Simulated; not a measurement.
Rf II, configuration [Hg] 5f14 6p5 6d2 7s2 (not the ground configuration). Calculated with a radial shooting solver on a logarithmic mesh with Libxc functionals: scalar-relativistic Kohn-Sham, r2SCAN, spin-polarised, spherical densities, finite nucleus; open shells are filled with parallel spins first (spin-orbit coupling, left out, can overturn this in heavy ions); meta-GGA in the generalised Kohn-Sham scheme; Fermi nuclear charge, rms radius 5.95 fm (estimated from 0.836 A^(1/3) + 0.57 fm).

Unscreened Slater integrals over Kohn-Sham orbitals (hartree). They are taken over the spin-up orbitals.

| integral | value |
|---|---|
| F0(6d,6d) | 0.39736 |
| F2(6d,6d) | 0.20773 |
| F4(6d,6d) | 0.13701 |
| F0(6d,7s) | 0.34041 |
| G2(6d,7s) | 0.13183 |
| F0(6d,5f) | 0.50254 |
| F2(6d,5f) | 0.14500 |
| F4(6d,5f) | 0.072479 |
| G1(6d,5f) | 0.065484 |
| G3(6d,5f) | 0.052140 |
| G5(6d,5f) | 0.040133 |
| F0(6d,6p) | 0.47054 |
| F2(6d,6p) | 0.21814 |
| G1(6d,6p) | 0.23651 |
| G3(6d,6p) | 0.14748 |
| F0(7s,7s) | 0.30940 |
| F0(7s,5f) | 0.39346 |
| G3(7s,5f) | 0.020060 |
| F0(7s,6p) | 0.37594 |
| G1(7s,6p) | 0.042858 |
| F0(5f,5f) | 0.97206 |
| F2(5f,5f) | 0.48475 |
| F4(5f,5f) | 0.31815 |
| F6(5f,5f) | 0.23434 |
| F0(5f,6p) | 0.72152 |
| F2(5f,6p) | 0.30172 |
| G2(5f,6p) | 0.17612 |
| G4(5f,6p) | 0.13302 |
| F0(6p,6p) | 0.62325 |
| F2(6p,6p) | 0.34071 |

Derived for the open shells (J is the average intra-shell exchange parameter used in DFT+U). 6p: J = F2/5 = 0.06814 hartree. 6d: Racah B = F2/49 - 5 F4/441 = 0.002686 hartree, C = 35 F4/441 = 0.01087 hartree, C/B = 4.05, F4/F2 = 0.660, J = (F2 + F4)/14 = 0.02462 hartree.

The calculation behind this took 0.44 s on one thread (processor not recorded).
